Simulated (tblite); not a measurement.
C₃H₁₁NOSi.
SMILES with atom numbers: `[CH3:1][N:2]([CH3:3])[Si@H:4]([CH3:5])[OH:6]` (hydrogens: H7, H8, H9 on C1; H10, H11, H12 on C3; H13 on Si4; H14, H15, H16 on C5; H17 on O6)

Computed with GFN2-xTB (tblite), gas phase: Langevin dynamics at 300 K from the optimised GFN2-xTB geometry, time step 0.5 fs, friction 0.01 fs⁻¹, 2000 steps.

Start geometry:
```
atom  x, y, z in Å
C1      1.200    0.860   -0.933
N2      0.665    0.086    0.159
C3      1.706   -0.416    1.024
Si4    -0.846   -0.744    0.063
C5     -2.080    0.414   -0.791
O6     -1.297   -1.147    1.577
H7      1.778    1.701   -0.540
H8      1.863    0.262   -1.571
H9      0.389    1.245   -1.543
H10     2.263    0.417    1.462
H11     2.414   -1.050    0.479
H12     1.261   -1.005    1.822
H13    -0.842   -2.077   -0.546
H14    -1.949    0.419   -1.867
H15    -3.093    0.078   -0.594
H16    -1.999    1.440   -0.444
H17    -1.440   -0.470    2.234
```

The statistics below take the 31 frames saved every 25 fs from 250 to 1000 fs; their kinetic temperature (all 3N coordinates) averages 299 K.

Q: How do the bond lengths spread?

A: 
```json
{"bond": "C1–N2", "start (Å)": "1.442", "mean (Å)": "1.462", "standard deviation (Å)": "0.027", "shortest (Å)": "1.404", "longest (Å)": "1.530"}
{"bond": "N2–C3", "start (Å)": "1.443", "mean (Å)": "1.453", "standard deviation (Å)": "0.028", "shortest (Å)": "1.389", "longest (Å)": "1.504"}
{"bond": "N2–Si4", "start (Å)": "1.726", "mean (Å)": "1.731", "standard deviation (Å)": "0.031", "shortest (Å)": "1.682", "longest (Å)": "1.801"}
{"bond": "Si4–C5", "start (Å)": "1.896", "mean (Å)": "1.909", "standard deviation (Å)": "0.029", "shortest (Å)": "1.851", "longest (Å)": "1.958"}
{"bond": "Si4–O6", "start (Å)": "1.631", "mean (Å)": "1.637", "standard deviation (Å)": "0.026", "shortest (Å)": "1.593", "longest (Å)": "1.707"}
{"bond": "C1–H7", "start (Å)": "1.094", "mean (Å)": "1.093", "standard deviation (Å)": "0.033", "shortest (Å)": "1.038", "longest (Å)": "1.172"}
{"bond": "C1–H8", "start (Å)": "1.097", "mean (Å)": "1.099", "standard deviation (Å)": "0.036", "shortest (Å)": "1.034", "longest (Å)": "1.175"}
{"bond": "C1–H9", "start (Å)": "1.085", "mean (Å)": "1.091", "standard deviation (Å)": "0.025", "shortest (Å)": "1.040", "longest (Å)": "1.133"}
{"bond": "C3–H10", "start (Å)": "1.094", "mean (Å)": "1.098", "standard deviation (Å)": "0.031", "shortest (Å)": "1.040", "longest (Å)": "1.144"}
{"bond": "C3–H11", "start (Å)": "1.096", "mean (Å)": "1.096", "standard deviation (Å)": "0.031", "shortest (Å)": "1.024", "longest (Å)": "1.159"}
{"bond": "C3–H12", "start (Å)": "1.086", "mean (Å)": "1.090", "standard deviation (Å)": "0.017", "shortest (Å)": "1.045", "longest (Å)": "1.122"}
{"bond": "Si4–H13", "start (Å)": "1.466", "mean (Å)": "1.477", "standard deviation (Å)": "0.051", "shortest (Å)": "1.387", "longest (Å)": "1.571"}
{"bond": "C5–H14", "start (Å)": "1.084", "mean (Å)": "1.087", "standard deviation (Å)": "0.033", "shortest (Å)": "1.030", "longest (Å)": "1.150"}
{"bond": "C5–H15", "start (Å)": "1.085", "mean (Å)": "1.090", "standard deviation (Å)": "0.038", "shortest (Å)": "1.018", "longest (Å)": "1.166"}
{"bond": "C5–H16", "start (Å)": "1.086", "mean (Å)": "1.093", "standard deviation (Å)": "0.022", "shortest (Å)": "1.055", "longest (Å)": "1.142"}
{"bond": "O6–H17", "start (Å)": "0.954", "mean (Å)": "0.958", "standard deviation (Å)": "0.027", "shortest (Å)": "0.900", "longest (Å)": "1.018"}
```

Q: Give the same statistics for bond angles, one of each kind among heavy atoms.

A: 
```json
{"angle": "C1–N2–C3", "start (°)": "111.9", "mean (°)": "111.8", "standard deviation (°)": "4.1", "smallest (°)": "102.8", "largest (°)": "120.9"}
{"angle": "C1–N2–Si4", "start (°)": "122.7", "mean (°)": "121.0", "standard deviation (°)": "5.1", "smallest (°)": "109.2", "largest (°)": "135.1"}
{"angle": "C3–N2–Si4", "start (°)": "119.8", "mean (°)": "120.2", "standard deviation (°)": "4.3", "smallest (°)": "113.5", "largest (°)": "130.0"}
{"angle": "N2–Si4–C5", "start (°)": "107.6", "mean (°)": "109.7", "standard deviation (°)": "4.7", "smallest (°)": "98.0", "largest (°)": "119.1"}
{"angle": "N2–Si4–O6", "start (°)": "108.0", "mean (°)": "109.0", "standard deviation (°)": "4.9", "smallest (°)": "100.0", "largest (°)": "121.5"}
{"angle": "C5–Si4–O6", "start (°)": "112.9", "mean (°)": "112.2", "standard deviation (°)": "6.0", "smallest (°)": "101.2", "largest (°)": "125.1"}
```

Q: How far does each atom move about its mean position (frames aligned on the start, all atoms weighted alike), and what rms force does it feel?

A: 
```
atom  rms displacement (Å)  rms force (eV/Å)
  C1                  0.19              1.91
  N2                  0.23              1.62
  C3                  0.15              1.59
 Si4                  0.13              1.48
  C5                  0.16              1.93
  O6                  0.20              1.38
  H7                  0.75              1.17
  H8                  0.77              1.20
  H9                  0.81              0.89
 H10                  0.37              1.01
 H11                  0.34              1.00
 H12                  0.25              0.64
 H13                  0.25              0.86
 H14                  1.02              1.13
 H15                  0.90              1.29
 H16                  0.95              0.83
 H17                  0.41              1.23
```

The displacements run from 0.13 to 1.02 Å, the largest at H14.

Q: Follow the torsion C1–N2–Si4–C5 through every second one of these frames.

A: 
| t (fs) | C1–N2–Si4–C5 (°) |
| --- | --- |
| 250 | -54 |
| 300 | -66 |
| 350 | -53 |
| 400 | -39 |
| 450 | -39 |
| 500 | -39 |
| 550 | -43 |
| 600 | -49 |
| 650 | -14 |
| 700 | -51 |
| 750 | -43 |
| 800 | -42 |
| 850 | -59 |
| 900 | -56 |
| 950 | -41 |
| 1000 | -49 |

Largest departure from the start value over all these frames: C1–N2–Si4–C5 29° (start -43°).

Q: How widely does the potential energy scatter, against a harmonic estimate?

A: Mean 0.59 eV above the start, standard deviation 0.103 eV, range 0.38 to 0.82 eV. For 45 classical harmonic modes at 300 K the canonical values are 45kT/2 = 0.58 eV and kT·√(45/2) = 0.123 eV.

The run is classical and short, so these are rough statistics of one trajectory.

What follows is the cost of the whole dynamics run. Hardware: Intel Xeon Platinum 8488C, one thread, no GPU, shared host with 192 logical CPUs at a one-minute load of 69. Cost: 12 s, 0.18 GiB resident at most.
